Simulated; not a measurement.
Geometry (Å), basis cc-pVTZ:
```xyz
4

F     -0.31728    -1.92211     0.06730
As    -0.29154     0.02051     0.07327
F      1.44154    -0.10142    -0.36228
F     -0.05527     1.94832     0.02633
```

Output of a run of the program:

```
Functional definition: HF
integrals: 0.07 GiB planned
497 factors; integrals over basis functions are off by at most 9.0e-1 eV
409 factors; integrals over basis functions are off by at most 1.3e2 eV
mean field: 0.43 GiB planned
mean field evaluation 1: about -68917.7556 eV, gradient 1.8e1 eV
mean field evaluation 2: about -68918.9863 eV, gradient 1.0e1 eV
mean field evaluation 4: about -68919.3374 eV, gradient 9.6e-1 eV
mean field evaluation 8: about -68919.3587 eV, gradient 3.0e-6 eV
mean field -68919.35868148 eV, -2532.7397163251 hartree, gradient 3.0e-6 eV, S^2 0.780977; 0 other end points of the search recorded, 0 dependent functions left out
17 core orbitals not correlated
reference -68919.35868148 eV, -2532.7397163251 hartree; 14, 13 occupied and 102, 103 virtual orbitals, 409 factors
second order -24.57300783 eV of doubles, -0.00000000 eV of singles
Total energy: -68943.93168931 eV, -2533.6427577066 hartree
```

Problem. Write an input that produces this run.

Solution. Several could match; the one computed here: 
Input:
```yaml
crystal:
  periodic: [false, false, false]
  atoms:
    - {symbol: F, position_ang: [-0.31727713, -1.92210696, 0.06729578]}
    - {symbol: As, position_ang: [-0.29154349, 0.02051173, 0.07326886]}
    - {symbol: F, position_ang: [1.44153628, -0.10142020, -0.36227777]}
    - {symbol: F, position_ang: [-0.05526635, 1.94831749, 0.02632949]}
basis:
  gaussian:
    orbitals: cc-pVTZ
    fitting: {mean_field: def2-universal-jkfit, correlation: cc-pVTZ-RIFIT.json}
total_charge: -1
magnetization: {spin_polarized: true, initial_magnetization: 1}
correlation: {method: mp2, electrons: outside_noble_gas}
```
A basis named .json is the Basis Set Exchange file of that set.
